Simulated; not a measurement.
```yaml
crystal:
  periodic: [false, false, false]
  atoms:
    - {symbol: C, position_ang: [-10.518053, 3.117619, -0.146565]}
    - {symbol: C, position_ang: [-11.669862, 2.364302, -0.160421]}
    - {symbol: O, position_ang: [-11.370946, 1.033554, -0.154086]}
    - {symbol: C, position_ang: [-10.005674, 0.926658, -0.135344]}
    - {symbol: C, position_ang: [-9.455385, -0.398683, -0.125661]}
    - {symbol: C, position_ang: [-10.030440, -1.663203, -0.131478]}
    - {symbol: C, position_ang: [-8.954124, -2.591640, -0.114904]}
    - {symbol: C, position_ang: [-7.783565, -1.839641, -0.100246]}
    - {symbol: C, position_ang: [-6.398135, -2.209151, -0.080550]}
    - {symbol: C, position_ang: [-5.758745, -3.445608, -0.068974]}
    - {symbol: C, position_ang: [-4.363882, -3.179417, -0.051067]}
    - {symbol: C, position_ang: [-4.229782, -1.794921, -0.051901]}
    - {symbol: C, position_ang: [-3.092972, -0.926824, -0.038448]}
    - {symbol: C, position_ang: [-2.955307, 0.456996, -0.039951]}
    - {symbol: C, position_ang: [-1.558991, 0.721434, -0.021221]}
    - {symbol: C, position_ang: [-0.924039, -0.515816, -0.010551]}
    - {symbol: C, position_ang: [0.449518, -0.914207, 0.008511]}
    - {symbol: C, position_ang: [1.068589, -2.159641, 0.019458]}
    - {symbol: C, position_ang: [2.467231, -1.912655, 0.037190]}
    - {symbol: C, position_ang: [2.622458, -0.530557, 0.036584]}
    - {symbol: C, position_ang: [3.778194, 0.312449, 0.050194]}
    - {symbol: C, position_ang: [3.956652, 1.691461, 0.050061]}
    - {symbol: C, position_ang: [5.360827, 1.915251, 0.067808]}
    - {symbol: C, position_ang: [5.959016, 0.660169, 0.078226]}
    - {symbol: C, position_ang: [7.320435, 0.218884, 0.097011]}
    - {symbol: C, position_ang: [7.900284, -1.044140, 0.107229]}
    - {symbol: C, position_ang: [9.307396, -0.839175, 0.125464]}
    - {symbol: C, position_ang: [9.503566, 0.535577, 0.124905]}
    - {symbol: C, position_ang: [10.684372, 1.351285, 0.138689]}
    - {symbol: C, position_ang: [10.891784, 2.722407, 0.138587]}
    - {symbol: C, position_ang: [12.310296, 2.907734, 0.155427]}
    - {symbol: C, position_ang: [12.864020, 1.647742, 0.167347]}
    - {symbol: O, position_ang: [11.887219, 0.696161, 0.156572]}
    - {symbol: O, position_ang: [8.295873, 1.181718, 0.107749]}
    - {symbol: O, position_ang: [4.996626, -0.315436, 0.067398]}
    - {symbol: O, position_ang: [1.394747, 0.078682, 0.019194]}
    - {symbol: O, position_ang: [-1.857710, -1.519729, -0.020864]}
    - {symbol: O, position_ang: [-5.465737, -1.205725, -0.070044]}
    - {symbol: O, position_ang: [-8.091564, -0.504620, -0.106944]}
    - {symbol: C, position_ang: [-9.430886, 2.188412, -0.129123]}
    - {symbol: H, position_ang: [-10.456601, 4.211084, -0.147968]}
    - {symbol: H, position_ang: [-12.735329, 2.612587, -0.175389]}
    - {symbol: H, position_ang: [-11.103445, -1.878131, -0.145819]}
    - {symbol: H, position_ang: [-9.018684, -3.684714, -0.113789]}
    - {symbol: H, position_ang: [-6.248966, -4.424743, -0.073380]}
    - {symbol: H, position_ang: [-3.541882, -3.901856, -0.038568]}
    - {symbol: H, position_ang: [-3.778251, 1.178422, -0.052698]}
    - {symbol: H, position_ang: [-1.059042, 1.695016, -0.016383]}
    - {symbol: H, position_ang: [0.555179, -3.126192, 0.014764]}
    - {symbol: H, position_ang: [3.280634, -2.644816, 0.049386]}
    - {symbol: H, position_ang: [3.156948, 2.438707, 0.038206]}
    - {symbol: H, position_ang: [5.888672, 2.874114, 0.072806]}
    - {symbol: H, position_ang: [7.357978, -1.994739, 0.102136]}
    - {symbol: H, position_ang: [10.098045, -1.595867, 0.137596]}
    - {symbol: H, position_ang: [10.111182, 3.489372, 0.126565]}
    - {symbol: H, position_ang: [12.855887, 3.857652, 0.159566]}
    - {symbol: H, position_ang: [13.892351, 1.273637, 0.182236]}
    - {symbol: H, position_ang: [-8.358010, 2.402764, -0.114505]}
basis:
  gaussian: {orbitals: cc-pVDZ, fitting: {mean_field: def2-universal-jkfit}}
hamiltonian: {xc: {name: SVWN5}}
output: {forces: true}
```

```sh
$ dft run in.yaml --threads 2 --pin off --events-out ev --progress --plain --max-ram 32768MiB --backend cuda --devices 0, --max-vram 18GiB
```

Shortened log:

```
Functional definition: SVWN5
3340 factors; integrals over basis functions are off by at most 2.2e-1 eV
mean field evaluation 1: about -49387.6105 eV, gradient 1.3e2 eV
mean field evaluation 2: about -49334.4599 eV, gradient 2.0e2 eV
mean field evaluation 4: about -49434.5809 eV, gradient 1.6e1 eV
mean field evaluation 8: about -49435.1345 eV, gradient 2.1e-1 eV
mean field evaluation 16: about -49435.0972 eV, gradient 1.4e-3 eV
mean field -49435.09716495 eV, -1816.7063124994 hartree, gradient 5.7e-5 eV, S^2 0.000000; 0 other end points of the search recorded, 0 dependent functions left out
reference -49435.09725719 eV, -1816.7063158893 hartree; 137, 137 occupied and 513, 513 virtual orbitals, 3340 factors
Total energy: -49435.09725719 eV, -1816.7063158893 hartree
Atom 0 force    -0.067265    -0.611056     0.006546 eV/Å
Atom 1 force     0.612164    -0.181763     0.004408 eV/Å
Atom 2 force     0.382600     0.303129     0.004604 eV/Å
Atom 3 force    -0.095710     0.094092     0.002694 eV/Å
Atom 4 force     0.084212    -0.096818     0.000107 eV/Å
Atom 5 force     0.588436     0.181785     0.009370 eV/Å
Atom 6 force     0.097932     0.597299    -0.000675 eV/Å
Atom 7 force    -0.090338     0.098009    -0.001292 eV/Å
Atom 8 force     0.123717     0.038765     0.003174 eV/Å
Atom 9 force     0.215206     0.565494    -0.001110 eV/Å
Atom 10 force    -0.417753     0.450629    -0.003494 eV/Å
Atom 11 force    -0.125922    -0.046098    -0.004684 eV/Å
Atom 12 force     0.107598     0.047136    -0.002764 eV/Å
Atom 13 force     0.415206    -0.451851     0.011140 eV/Å
Atom 14 force    -0.218813    -0.567880    -0.006055 eV/Å
Atom 15 force    -0.122430     0.003614     0.001320 eV/Å
Atom 16 force     0.123455    -0.014497     0.004339 eV/Å
Atom 17 force     0.222287     0.569596    -0.000418 eV/Å
Atom 18 force    -0.404784     0.458481    -0.004641 eV/Å
Atom 19 force    -0.108449    -0.054620    -0.001637 eV/Å
Atom 20 force     0.114981     0.044542     0.002433 eV/Å
Atom 21 force     0.400089    -0.462150     0.004356 eV/Å
Atom 22 force    -0.237134    -0.562814    -0.000322 eV/Å
Atom 23 force    -0.125564     0.004334    -0.003091 eV/Å
Atom 24 force     0.120382    -0.020405     0.000824 eV/Å
Atom 25 force     0.239229     0.563457     0.003254 eV/Å
Atom 26 force    -0.389064     0.469295    -0.007649 eV/Å
Atom 27 force    -0.108391    -0.042272     0.001098 eV/Å
Atom 28 force     0.135141     0.032971     0.007753 eV/Å
Atom 29 force     0.379772    -0.472711    -0.004183 eV/Å
Atom 30 force    -0.280010    -0.546920     0.009166 eV/Å
Atom 31 force    -0.607645     0.182687    -0.017312 eV/Å
Atom 32 force    -0.156148     0.465437    -0.001616 eV/Å
Atom 33 force     0.065310    -0.444916     0.001029 eV/Å
Atom 34 force    -0.068331     0.438400    -0.001352 eV/Å
Atom 35 force     0.077957    -0.442950     0.000480 eV/Å
Atom 36 force    -0.079447     0.433996    -0.001371 eV/Å
Atom 37 force     0.086944    -0.424933     0.002901 eV/Å
Atom 38 force    -0.287942    -0.325857    -0.002153 eV/Å
Atom 39 force    -0.578247    -0.190149    -0.014057 eV/Å
Atom 40 force     0.001145     0.072948     0.000541 eV/Å
Atom 41 force    -0.071929    -0.012593    -0.001281 eV/Å
Atom 42 force    -0.083252    -0.001591    -0.000997 eV/Å
Atom 43 force     0.000307    -0.083355    -0.000017 eV/Å
Atom 44 force    -0.041184    -0.070834    -0.000635 eV/Å
Atom 45 force     0.069565    -0.044274     0.001402 eV/Å
Atom 46 force    -0.071672     0.045809    -0.000606 eV/Å
Atom 47 force     0.049548     0.069286     0.000134 eV/Å
Atom 48 force    -0.049643    -0.067421    -0.000831 eV/Å
Atom 49 force     0.069683    -0.046673     0.001087 eV/Å
Atom 50 force    -0.066908     0.045987    -0.001099 eV/Å
Atom 51 force     0.049385     0.063695     0.000738 eV/Å
Atom 52 force    -0.051542    -0.067014    -0.000502 eV/Å
Atom 53 force     0.070916    -0.046316     0.000844 eV/Å
Atom 54 force    -0.065856     0.046818    -0.001965 eV/Å
Atom 55 force     0.032626     0.053925     0.001456 eV/Å
Atom 56 force     0.045871    -0.044887     0.000012 eV/Å
Atom 57 force     0.089709     0.003999     0.000597 eV/Å
Dipole moment:     0.002062     0.061863    -0.000154 e Å
```

Hardware: 2 threads of AMD EPYC 7R13 on a shared host and a share (18 GiB) of an NVIDIA H100 80GB HBM3. Wall time 6.5 s.
